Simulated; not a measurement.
Calculation: PBE-D3(BJ)/def2-SVPD // PBE0-D3(BJ)/def2-SVP. Gas-phase values, no solvent.

Reference species: B20 double ring (neutral, multiplicity 1).

| Property | Value |
|---|---|
| HOMO–LUMO gap | 1.31 eV |
| LUMO | -4.04 eV |
| vertical ionisation energy (Delta-SCF) | 7.30 eV |
| HOMO | -5.35 eV |

Changed species: B12 (quasi-planar).

Problem. Predict the effect on the HOMO–LUMO gap, LUMO, vertical ionisation energy (Delta-SCF) and HOMO.

Solution. the HOMO–LUMO gap goes up by 0.85 eV, to 2.16 eV; the LUMO drops by 0.23 eV, to -4.27 eV; the vertical ionisation energy (Delta-SCF) increases by 1.34 eV, to 8.64 eV; the HOMO falls by 1.07 eV, to -6.42 eV.
